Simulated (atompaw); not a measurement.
## Pseudopotential generation for tantalum: PAW (atompaw), LDA (PW92), non-relativistic.

The input file (atompaw 4.2.0.5):

```
Ta 73
LDA-PW loggrid 2001 logderivrange -3 5 201
6 6 5 4 0 0
6 0 1
6 1 0
5 2 3
0 0 0
c
c
c
c
c
v
c
c
c
c
v
c
c
v
c
2
2.95 2.20 2.55 2.40
y
0.6
n
y
1.5
n
y
-0.4
n
modrrkj vanderbiltortho sinc
3 0 troulliermartins
2.95
2.95
2.95
1.75
2.95
2.95
PWSCFOUT
UPFDX 0.0125d0 UPFXMIN -7.d0 UPFZMESH 73.d0
END
```

Command:

```bash
atompaw < Ta.input > Ta.log
```

Output (summary file):

```
[... start of the log left out ...]
   Valence                  :     -588.88750338566376

 PAW parameters:
       lmax =            2
         rc =    2.9545597407587358
        irc =         1518
   rc_shape =    2.2026705764402972
    rc_vloc =    2.5597903387434213
    rc_core =    2.4071839451267358
   Vloc: Norm-conserving Troullier-Martins with l= 3;e=   0.0000E+00
   Projector type: modified RKKJ projectors + Vanderbilt ortho.
   Sinc^2 compensation charge shape zeroed at   2.2027E+00

 Number of basis functions     6
 No.   n  nodes  l      Energy         Cp coeff         Occ
  1    6    5    0   -0.7770174E+00 -0.2130716E+01  0.1000000E+01
  2  999    6    0    0.6000000E+00 -0.6471385E-01  0.0000000E+00
  3    6    4    1   -0.4900170E+00 -0.6128675E+01  0.0000000E+00
  4  999    5    1    0.1500000E+01 -0.1611997E+01  0.0000000E+00
  5    5    2    2   -0.8573600E+00  0.2014351E+02  0.3000000E+01
  6  999    3    2   -0.4000000E+00  0.2475888E+00  0.0000000E+00

 Eigenvalues of overlap operator (in the basis of projectors):
    1       -1.69649380E+01
    2       -2.47673817E-03
    3        1.87563292E-01
    4        5.87896114E+00
    5        7.59966405E+00
    6        5.64904832E+01

The overlap operator has at least one negative eigenvalue!
It might be not positive definite...
Program is stopping.
This probably means that your projectors are too similar
or that your PAW basis is incomplete.
Advice: try to change your input parameters (f.i. : reference energies).
```

The run stopped because the overlap operator built from these waves and projectors is not positive definite.

The run took about 0.52 s on one core of a shared server CPU.
